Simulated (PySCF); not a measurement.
PySCF job for CH₂NO, SMILES N[C]=O, multiplicity 2, PBE/def2-TZVPD. Geometry optimised at TPSSh-D3(BJ)/def2-TZVP. The isomer is the one that the SMILES or the coordinates give; other isomers of the formula were not compared. The values are those of a single conformer.

```python
import numpy as np
from pyscf import gto, scf, dft, lo
from pyscf.data import radii
from pyscf.prop.polarizability import uks as pol

mol = gto.M(
    atom='''
    N    -0.09398264   -1.08132947    0.00000000
    C     0.40857860    0.15998768    0.00000000
    O    -0.15280134    1.21607455    0.00000000
    H    -1.09567423   -1.24614223    0.00000000
    H     0.52449185   -1.87307397    0.00000000
    ''',
    basis='def2-TZVPD',
    charge=0,
    spin=1,
    max_memory=1600,
    verbose=4,
)
mf = dft.UKS(mol, xc='pbe').density_fit(auxbasis='def2-universal-jkfit')
mf.grids.level = 3
mf.conv_tol = 1e-10
mf.max_cycle = 100
mf.kernel()
fine, coarse = mf.grids, dft.Grids(mol).set(level=1).build(with_non0tab=True)
for _ in range(3):  # follow internal instabilities
    mf.grids = coarse
    mo, _, stable, _ = mf.stability(return_status=True, nroots=4)
    mf.grids = fine
    if stable:
        break
    mf.kernel(mf.make_rdm1(mo, mf.mo_occ))
mf.analyze()

dm = mf.make_rdm1()
dma, dmb = (dm[0], dm[1]) if dm.ndim == 3 else (dm / 2, dm / 2)
S, Zs, sl = mol.intor('int1e_ovlp'), mol.atom_charges(), mol.aoslice_by_atom()[:, 2:]
def atom_sum(d, blocks=sl):
    return np.array([d[p0:p1].sum() for p0, p1 in blocks])
pop = {'Mulliken': (atom_sum(np.diag(dma @ S)), atom_sum(np.diag(dmb @ S)))}
for name, c in (('lowdin', lo.orth_ao(mol, 'lowdin', pre_orth_ao=None)), ('meta_lowdin', lo.orth_ao(mol, 'meta_lowdin'))):
    c = S @ c
    pop[name] = (atom_sum(np.diag(c.T @ dma @ c)), atom_sum(np.diag(c.T @ dmb @ c)))

for name, (a, b) in pop.items():
    print(name, 'charges', (Zs - a - b).round(4), 'spin', (a - b).round(4))
PS, RS = (dma + dmb) @ S, (dma - dmb) @ S
mayer = np.array([[(PS[a:b, c:d] * PS[c:d, a:b].T + RS[a:b, c:d] * RS[c:d, a:b].T).sum() for c, d in sl] for a, b in sl])
c = S @ lo.orth_ao(mol, 'lowdin', pre_orth_ao=None)
wa, wb = c.T @ dma @ c, c.T @ dmb @ c
wiberg = np.array([[2 * (wa[a:b, e:f]**2 + wb[a:b, e:f]**2).sum() for e, f in sl] for a, b in sl])
for i in range(mol.natm):
    for j in range(i):
        if max(mayer[i, j], wiberg[i, j]) > 0.1:
            print(f'bond order {mol.atom_symbol(j)}{j + 1}-{mol.atom_symbol(i)}{i + 1}: Mayer {mayer[i, j]:.3f}, Wiberg (Lowdin) {wiberg[i, j]:.3f}')
# multipoles about the centre of nuclear charge
Zn = np.array([gto.charge(mol.atom_pure_symbol(i)) for i in range(mol.natm)])
O = Zn @ mol.atom_coords() / Zn.sum()
R = mol.atom_coords() - O
with mol.with_common_orig(O):
    r, rr = mol.intor('int1e_r'), mol.intor('int1e_rr').reshape(3, 3, mol.nao, mol.nao)
dip = (Zs @ R - np.einsum('xij,ij->x', r, dma + dmb)) * 2.541746473
q2 = np.einsum('a,ax,ay->xy', Zs, R, R) - np.einsum('xyij,ij->xy', rr, dma + dmb)
quad = (1.5 * q2 - 0.5 * np.trace(q2) * np.eye(3)) * 1.3450342
print('dipole / D', dip.round(4), 'traceless quadrupole (Buckingham) / D A', quad.round(4))
# charges fitted to the electrostatic potential on shells of 1.4 to 2.0 van der Waals radii
rv = radii.VDW[Zn]
leb = dft.LebedevGrid.MakeAngularGrid(50)[:, :3]
pts = np.vstack([p for s in (1.4, 1.6, 1.8, 2.0) for i in range(mol.natm) for p in [mol.atom_coord(i) + s * rv[i] * leb]
                 for p in [p[(np.linalg.norm(p[:, None] - mol.atom_coords(), axis=2) >= s * rv - 1e-6).all(1)]]])
A = 1 / np.linalg.norm(pts[:, None] - mol.atom_coords(), axis=2)
V = A @ Zs - np.hstack([np.einsum('gij,ij->g', mol.intor('int1e_grids', grids=p), dma + dmb) for p in np.array_split(pts, 40)])
n = mol.natm
esp = np.linalg.solve(np.block([[A.T @ A, np.ones((n, 1))], [np.ones((1, n)), np.zeros((1, 1))]]), np.r_[A.T @ V, mol.charge])[:n]
print('ESP charges', esp.round(4))
p = pol.Polarizability(mf)
p.max_cycle_cphf = 60
try:
    alpha = p.polarizability()
except RuntimeError as err:
    print('polarisability failed:', err)
```

Output:

```
PySCF version 2.14.0

[INPUT] verbose = 4
[INPUT] num. atoms = 5
[INPUT] num. electrons = 23
[INPUT] charge = 0
[INPUT] spin (= nelec alpha-beta = 2S) = 1
[INPUT] symmetry False subgroup None
[INPUT] Mole.unit = angstrom
[INPUT] Symbol           X                Y                Z      unit          X                Y                Z       unit  Magmom
[INPUT]  1 N     -0.093982640000  -1.081329470000   0.000000000000 AA   -0.177601450064  -2.043416548721   0.000000000000 Bohr   0.0
[INPUT]  2 C      0.408578600000   0.159987680000   0.000000000000 AA    0.772101654358   0.302332898505   0.000000000000 Bohr   0.0
[INPUT]  3 O     -0.152801340000   1.216074550000   0.000000000000 AA   -0.288752684067   2.298047846554   0.000000000000 Bohr   0.0
[INPUT]  4 H     -1.095674230000  -1.246142230000   0.000000000000 AA   -2.070524216444  -2.354867526955   0.000000000000 Bohr   0.0
[INPUT]  5 H      0.524491850000  -1.873073970000   0.000000000000 AA    0.991145951066  -3.539596814352   0.000000000000 Bohr   0.0

nuclear repulsion = 64.414250932001
number of shells = 50
number of NR pGTOs = 181
number of NR cGTOs = 132
basis = def2-TZVPD
ecp = {}


******** <class 'pyscf.df.df_jk.DFUKS'> ********
method = DFUKS
initial guess = minao
damping factor = 0
level_shift factor = 0
DIIS = <class 'pyscf.scf.diis.CDIIS'>
diis_start_cycle = 1
diis_space = 8
diis_damp = 0
SCF conv_tol = 1e-10
SCF conv_tol_grad = None
SCF max_cycles = 100
direct_scf = False
number electrons alpha = 12  beta = 11
XC library pyscf.dft.libxc version 7.1.2
    S. Lehtola, C. Steigemann, M. J. T. Oliveira, and M. A. L. Marques,  SoftwareX 7, 1–5 (2018)
XC functionals = pbe
    J. P. Perdew, K. Burke, and M. Ernzerhof,  Phys. Rev. Lett. 77, 3865 (1996)
    J. P. Perdew, K. Burke, and M. Ernzerhof,  Phys. Rev. Lett. 78, 1396 (1997)
    J. P. Perdew, K. Burke, and M. Ernzerhof,  Phys. Rev. Lett. 77, 3865 (1996)
    J. P. Perdew, K. Burke, and M. Ernzerhof,  Phys. Rev. Lett. 78, 1396 (1997)
radial grids:
[...]
spin_pop of  0 N 4dxz     -0.00001
spin_pop of  0 N 4dx2-y2   -0.00000
spin_pop of  0 N 5dxy      0.00027
spin_pop of  0 N 5dyz     -0.00002
spin_pop of  0 N 5dz^2     0.00018
spin_pop of  0 N 5dxz     -0.00002
spin_pop of  0 N 5dx2-y2    0.00012
spin_pop of  0 N 4f-3      0.00005
spin_pop of  0 N 4f-2     -0.00000
spin_pop of  0 N 4f-1      0.00004
spin_pop of  0 N 4f+0      0.00000
spin_pop of  0 N 4f+1      0.00000
spin_pop of  0 N 4f+2     -0.00000
spin_pop of  0 N 4f+3      0.00024
spin_pop of  1 C 1s       -0.00000
spin_pop of  1 C 2s        0.19453
spin_pop of  1 C 3s        0.01057
spin_pop of  1 C 4s        0.00014
spin_pop of  1 C 5s        0.00030
spin_pop of  1 C 6s        0.00039
spin_pop of  1 C 2px       0.37966
spin_pop of  1 C 2py      -0.00111
spin_pop of  1 C 2pz       0.02081
spin_pop of  1 C 3px       0.00147
spin_pop of  1 C 3py      -0.00003
spin_pop of  1 C 3pz       0.00008
spin_pop of  1 C 4px       0.00020
spin_pop of  1 C 4py       0.00009
spin_pop of  1 C 4pz      -0.00001
spin_pop of  1 C 3dxy      0.00051
spin_pop of  1 C 3dyz      0.00003
spin_pop of  1 C 3dz^2     0.00011
spin_pop of  1 C 3dxz     -0.00066
spin_pop of  1 C 3dx2-y2    0.00177
spin_pop of  1 C 4dxy      0.00016
spin_pop of  1 C 4dyz      0.00000
spin_pop of  1 C 4dz^2    -0.00000
spin_pop of  1 C 4dxz      0.00000
spin_pop of  1 C 4dx2-y2    0.00082
spin_pop of  1 C 5dxy      0.00022
spin_pop of  1 C 5dyz     -0.00003
spin_pop of  1 C 5dz^2     0.00001
spin_pop of  1 C 5dxz     -0.00000
spin_pop of  1 C 5dx2-y2    0.00136
spin_pop of  1 C 4f-3     -0.00011
spin_pop of  1 C 4f-2      0.00001
spin_pop of  1 C 4f-1      0.00006
spin_pop of  1 C 4f+0      0.00004
spin_pop of  1 C 4f+1      0.00006
spin_pop of  1 C 4f+2     -0.00005
spin_pop of  1 C 4f+3      0.00002
spin_pop of  2 O 1s       -0.00000
spin_pop of  2 O 2s        0.00356
spin_pop of  2 O 3s        0.00142
spin_pop of  2 O 4s        0.00101
spin_pop of  2 O 5s        0.00126
spin_pop of  2 O 6s        0.00051
spin_pop of  2 O 2px       0.26007
spin_pop of  2 O 2py       0.02326
spin_pop of  2 O 2pz      -0.00687
spin_pop of  2 O 3px       0.00110
spin_pop of  2 O 3py       0.00087
spin_pop of  2 O 3pz       0.00018
spin_pop of  2 O 4px       0.00079
spin_pop of  2 O 4py       0.00022
spin_pop of  2 O 4pz      -0.00000
spin_pop of  2 O 5px       0.00036
spin_pop of  2 O 5py       0.00016
spin_pop of  2 O 5pz      -0.00000
spin_pop of  2 O 3dxy      0.00028
spin_pop of  2 O 3dyz     -0.00010
spin_pop of  2 O 3dz^2     0.00009
spin_pop of  2 O 3dxz     -0.00000
spin_pop of  2 O 3dx2-y2   -0.00018
spin_pop of  2 O 4dxy      0.00003
spin_pop of  2 O 4dyz     -0.00000
spin_pop of  2 O 4dz^2     0.00006
spin_pop of  2 O 4dxz     -0.00000
spin_pop of  2 O 4dx2-y2    0.00021
spin_pop of  2 O 5dxy      0.00026
spin_pop of  2 O 5dyz     -0.00001
spin_pop of  2 O 5dz^2     0.00001
spin_pop of  2 O 5dxz     -0.00001
spin_pop of  2 O 5dx2-y2    0.00059
spin_pop of  2 O 4f-3     -0.00001
spin_pop of  2 O 4f-2     -0.00001
spin_pop of  2 O 4f-1      0.00002
spin_pop of  2 O 4f+0      0.00001
spin_pop of  2 O 4f+1      0.00002
spin_pop of  2 O 4f+2     -0.00002
spin_pop of  2 O 4f+3     -0.00001
spin_pop of  3 H 1s        0.05983
spin_pop of  3 H 2s        0.00201
spin_pop of  3 H 3s        0.00020
spin_pop of  3 H 2px      -0.00005
spin_pop of  3 H 2py      -0.00002
spin_pop of  3 H 2pz      -0.00001
spin_pop of  3 H 3px       0.00015
spin_pop of  3 H 3py       0.00032
spin_pop of  3 H 3pz       0.00000
spin_pop of  4 H 1s       -0.00246
spin_pop of  4 H 2s        0.00143
spin_pop of  4 H 3s        0.00007
spin_pop of  4 H 2px       0.00011
spin_pop of  4 H 2py       0.00017
spin_pop of  4 H 2pz      -0.00009
spin_pop of  4 H 3px       0.00015
spin_pop of  4 H 3py       0.00044
spin_pop of  4 H 3pz      -0.00002
 ** Mulliken Spin Density (per atom)  **
spin density of  0 N =      0.03724
spin density of  1 C =      0.61142
spin density of  2 O =      0.28910
spin density of  3 H =      0.06242
spin density of  4 H =     -0.00019
 ** Mulliken pop alpha/beta on meta-lowdin orthogonal AOs **
 ** Mulliken pop       alpha | beta **
pop of  0 N 1s        0.99995 | 0.99994
pop of  0 N 2s        0.62926 | 0.60318
pop of  0 N 3s        0.00230 | 0.00156
pop of  0 N 4s        0.00423 | 0.00066
pop of  0 N 5s        0.00236 | 0.00035
pop of  0 N 6s        0.00041 | 0.00015
pop of  0 N 2px       0.61675 | 0.61837
pop of  0 N 2py       0.61030 | 0.59308
pop of  0 N 2pz       0.83156 | 0.84454
pop of  0 N 3px       0.00158 | 0.00132
pop of  0 N 3py       0.00197 | 0.00152
pop of  0 N 3pz       0.00371 | 0.00395
pop of  0 N 4px       0.00040 | 0.00042
pop of  0 N 4py       0.00074 | 0.00032
pop of  0 N 4pz       0.00003 | 0.00003
pop of  0 N 3dxy      0.00069 | 0.00082
pop of  0 N 3dyz      0.00007 | 0.00008
pop of  0 N 3dz^2     0.00151 | 0.00140
pop of  0 N 3dxz      0.00002 | 0.00002
pop of  0 N 3dx2-y2    0.00087 | 0.00064
pop of  0 N 4dxy      0.00019 | 0.00018
pop of  0 N 4dyz      0.00025 | 0.00024
pop of  0 N 4dz^2     0.00013 | 0.00014
pop of  0 N 4dxz      0.00005 | 0.00005
pop of  0 N 4dx2-y2    0.00020 | 0.00021
pop of  0 N 5dxy      0.00039 | 0.00011
pop of  0 N 5dyz      0.00055 | 0.00057
pop of  0 N 5dz^2     0.00034 | 0.00016
pop of  0 N 5dxz      0.00005 | 0.00007
pop of  0 N 5dx2-y2    0.00048 | 0.00036
pop of  0 N 4f-3      0.00017 | 0.00012
pop of  0 N 4f-2      0.00001 | 0.00001
pop of  0 N 4f-1      0.00026 | 0.00022
pop of  0 N 4f+0      0.00025 | 0.00024
pop of  0 N 4f+1      0.00027 | 0.00027
pop of  0 N 4f+2      0.00001 | 0.00001
pop of  0 N 4f+3      0.00070 | 0.00046
pop of  1 C 1s        0.99993 | 0.99993
pop of  1 C 2s        0.62478 | 0.43025
pop of  1 C 3s        0.01515 | 0.00457
pop of  1 C 4s        0.00071 | 0.00057
pop of  1 C 5s        0.00048 | 0.00018
pop of  1 C 6s        0.00042 | 0.00003
pop of  1 C 2px       0.71794 | 0.33828
pop of  1 C 2py       0.41162 | 0.41273
pop of  1 C 2pz       0.39589 | 0.37508
pop of  1 C 3px       0.00341 | 0.00195
pop of  1 C 3py       0.00677 | 0.00680
pop of  1 C 3pz       0.00132 | 0.00124
pop of  1 C 4px       0.00041 | 0.00022
pop of  1 C 4py       0.00123 | 0.00114
pop of  1 C 4pz       0.00012 | 0.00013
pop of  1 C 3dxy      0.00220 | 0.00168
pop of  1 C 3dyz      0.00288 | 0.00285
pop of  1 C 3dz^2     0.00100 | 0.00089
pop of  1 C 3dxz      0.00058 | 0.00124
pop of  1 C 3dx2-y2    0.00348 | 0.00171
pop of  1 C 4dxy      0.00041 | 0.00024
pop of  1 C 4dyz      0.00020 | 0.00020
pop of  1 C 4dz^2     0.00005 | 0.00006
pop of  1 C 4dxz      0.00001 | 0.00001
pop of  1 C 4dx2-y2    0.00109 | 0.00026
pop of  1 C 5dxy      0.00036 | 0.00014
pop of  1 C 5dyz      0.00059 | 0.00063
pop of  1 C 5dz^2     0.00010 | 0.00008
pop of  1 C 5dxz      0.00003 | 0.00003
pop of  1 C 5dx2-y2    0.00151 | 0.00016
pop of  1 C 4f-3      0.00024 | 0.00034
pop of  1 C 4f-2      0.00002 | 0.00002
pop of  1 C 4f-1      0.00037 | 0.00031
pop of  1 C 4f+0      0.00015 | 0.00012
pop of  1 C 4f+1      0.00015 | 0.00009
pop of  1 C 4f+2      0.00006 | 0.00010
pop of  1 C 4f+3      0.00056 | 0.00054
pop of  2 O 1s        0.99996 | 0.99997
pop of  2 O 2s        0.84246 | 0.83890
pop of  2 O 3s        0.00604 | 0.00462
pop of  2 O 4s        0.00132 | 0.00032
pop of  2 O 5s        0.00138 | 0.00012
pop of  2 O 6s        0.00060 | 0.00009
pop of  2 O 2px       0.90174 | 0.64168
pop of  2 O 2py       0.78232 | 0.75906
pop of  2 O 2pz       0.75411 | 0.76099
pop of  2 O 3px       0.00197 | 0.00087
pop of  2 O 3py       0.00161 | 0.00074
pop of  2 O 3pz       0.00080 | 0.00062
pop of  2 O 4px       0.00088 | 0.00009
pop of  2 O 4py       0.00043 | 0.00021
pop of  2 O 4pz       0.00023 | 0.00023
pop of  2 O 5px       0.00043 | 0.00007
pop of  2 O 5py       0.00034 | 0.00018
pop of  2 O 5pz       0.00016 | 0.00016
pop of  2 O 3dxy      0.00314 | 0.00286
pop of  2 O 3dyz      0.00118 | 0.00128
pop of  2 O 3dz^2     0.00148 | 0.00139
pop of  2 O 3dxz      0.00029 | 0.00029
pop of  2 O 3dx2-y2    0.00236 | 0.00254
pop of  2 O 4dxy      0.00038 | 0.00035
pop of  2 O 4dyz      0.00000 | 0.00000
pop of  2 O 4dz^2     0.00034 | 0.00027
pop of  2 O 4dxz      0.00004 | 0.00005
pop of  2 O 4dx2-y2    0.00057 | 0.00036
pop of  2 O 5dxy      0.00034 | 0.00008
pop of  2 O 5dyz      0.00024 | 0.00026
pop of  2 O 5dz^2     0.00006 | 0.00005
pop of  2 O 5dxz      0.00007 | 0.00008
pop of  2 O 5dx2-y2    0.00077 | 0.00018
pop of  2 O 4f-3      0.00009 | 0.00010
pop of  2 O 4f-2      0.00005 | 0.00006
pop of  2 O 4f-1      0.00014 | 0.00012
pop of  2 O 4f+0      0.00004 | 0.00003
pop of  2 O 4f+1      0.00005 | 0.00003
pop of  2 O 4f+2      0.00002 | 0.00003
pop of  2 O 4f+3      0.00027 | 0.00028
pop of  3 H 1s        0.40275 | 0.34292
pop of  3 H 2s        0.00482 | 0.00280
pop of  3 H 3s        0.00244 | 0.00224
pop of  3 H 2px       0.00043 | 0.00048
pop of  3 H 2py       0.00024 | 0.00027
pop of  3 H 2pz       0.00147 | 0.00148
pop of  3 H 3px       0.00037 | 0.00022
pop of  3 H 3py       0.00093 | 0.00061
pop of  3 H 3pz       0.00049 | 0.00049
pop of  4 H 1s        0.35713 | 0.35958
pop of  4 H 2s        0.00420 | 0.00277
pop of  4 H 3s        0.00237 | 0.00230
pop of  4 H 2px       0.00034 | 0.00023
pop of  4 H 2py       0.00052 | 0.00035
pop of  4 H 2pz       0.00171 | 0.00180
pop of  4 H 3px       0.00051 | 0.00035
pop of  4 H 3py       0.00071 | 0.00027
pop of  4 H 3pz       0.00066 | 0.00068
In total            12.00000 | 11.00000
 [note: PySCF takes these on meta-Lowdin orbitals]
 ** Mulliken atomic charges   ( Nelec_alpha | Nelec_beta ) **
charge of  0N =     -0.38876  (     3.71300      3.67576 )
charge of  1C =      0.21899  (     3.19622      2.58479 )
charge of  2O =     -0.32827  (     4.30869      4.01958 )
charge of  3H =      0.23454  (     0.41394      0.35152 )
charge of  4H =      0.26352  (     0.36815      0.36834 )
Dipole moment(X, Y, Z, Debye): -0.49891, -3.52263,  0.00000
Mulliken charges [-0.1621  0.0572 -0.2554  0.1673  0.193 ] spin [ 0.0135  0.7089  0.2383  0.0572 -0.0178]
lowdin charges [ 0.0962 -0.3484  0.0645  0.1021  0.0857] spin [0.1166 0.5395 0.306  0.0293 0.0084]
meta_lowdin charges [-0.3888  0.219  -0.3283  0.2345  0.2635] spin [ 3.720e-02  6.114e-01  2.891e-01  6.240e-02 -2.000e-04]
bond order N1-C2: Mayer 1.294, Wiberg (Lowdin) 1.985
bond order N1-O3: Mayer 0.112, Wiberg (Lowdin) 0.565
bond order C2-O3: Mayer 1.940, Wiberg (Lowdin) 3.077
bond order N1-H4: Mayer 0.959, Wiberg (Lowdin) 0.963
bond order C2-H4: Mayer 0.047, Wiberg (Lowdin) 0.210
bond order N1-H5: Mayer 0.999, Wiberg (Lowdin) 0.991
bond order C2-H5: Mayer -0.032, Wiberg (Lowdin) 0.217
bond order H4-H5: Mayer -0.013, Wiberg (Lowdin) 0.106
dipole / D [-0.4989 -3.5226  0.    ] traceless quadrupole (Buckingham) / D A [[ 0.5231  0.5372  0.    ]
 [ 0.5372  1.4789  0.    ]
 [ 0.      0.     -2.002 ]]
ESP charges [-0.4603  0.0803 -0.2373  0.3253  0.292 ]
Isotropic polarizability 29.4417304187
Polarizability anisotropy 14.2596648767
```

Self-consistency was reached.

Cost: roughly 50 core-seconds.
